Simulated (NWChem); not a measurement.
CH5BF2O; SMILES of its parts CO.FBF

```xyz
10

B      0.0024     0.8236     0.4555
H      0.0464     1.1836     1.6176
F      1.1385     0.9944    -0.2800
F     -1.1410     1.0377    -0.2401
C     -0.0389    -1.6555    -0.5382
O     -0.0402    -0.8778     0.6620
H      0.8934    -1.5055    -1.1006
H     -0.8853    -1.2918    -1.1311
H     -0.1854    -2.7144    -0.2868
H      0.6960    -1.1246     1.2373
```
Atoms are numbered in this order, from 1.

Program: NWChem. Medium grid unless said otherwise, to which SCAN and Minnesota functionals are sensitive. The geometry was optimised at PBE0/def2-SVP.

Task: Order these by “dipole (D)”, lowest first: LC-wPBE (HJS exchange hole, range parameter 0.4 per bohr)/def2-SVP; Hartree-Fock/def2-SVP; PBE/def2-SVP; B3LYP/def2-SVP.

Result: PBE/def2-SVP (4.77), B3LYP/def2-SVP (4.87), LC-wPBE (HJS exchange hole, range parameter 0.4 per bohr)/def2-SVP (4.96), Hartree-Fock/def2-SVP (5.10)
